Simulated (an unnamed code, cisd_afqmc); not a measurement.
System: GaOH₅, charge 0, singlet. GaOH5 (SMILES O.[GaH3]).
B3LYP-D3(BJ)/def2-TZVP minimum from the unnamed code:
```
Ga
H 1 1.5706
H 1 1.5807 2 119.43
H 1 1.5807 2 119.43 3 160.07
O 1 2.2315 2 99.42 3 -99.96
H 5 0.9651 1 109.35 2 121.64
H 5 0.9651 6 106.89 1 -118.26
```
Charge 0, spin multiplicity 1.

Atomisation energy term by term, kcal/mol (programs: unnamed code, cisd_afqmc). UHF or UKS for unpaired electrons; spin-orbit terms are left out. Cores are frozen in correlated methods (noble-gas shells, and filled d and f shells in the p block). No relativity. The Monte Carlo rows (phaseless AFQMC, CISD trial, step 0.005/hartree) carry one-sigma bars that omit the constraint's bias. Outlying blocks are dropped, and bars are widened where a walk drifts. Over all cases where full CI ran beside it in this data, AFQMC minus full CI had a median of +0.1 mEh and passed +0.4 mEh in a tenth of the cases. CBS(X,Y): correlation extrapolated as X^-3, Hartree-Fock from the larger set (Q,5: extrapolated as (X+1)exp(-9√X)). A bracket is a step between two methods taken in the basis named. For partners of very few electrons the exact lower level stands in for a higher one.

```tsv
term	basis	kcal/mol
Hartree-Fock	CBS(cc-pVQZ,cc-pV5Z)	317.75
CCSD correlation	CBS(cc-pVQZ,cc-pV5Z)	121.03
(T)	CBS(cc-pVQZ,cc-pV5Z)	4.70
CCSDT(Q) - CCSD(T)	cc-pVTZ	0.17
sum: De		443.6
```

The step beyond CCSD(T) by other levels: AFQMC/CISD in cc-pVDZ 0.89 ± 0.21; CCSDT(Q) in cc-pVDZ 0.43 kcal/mol.
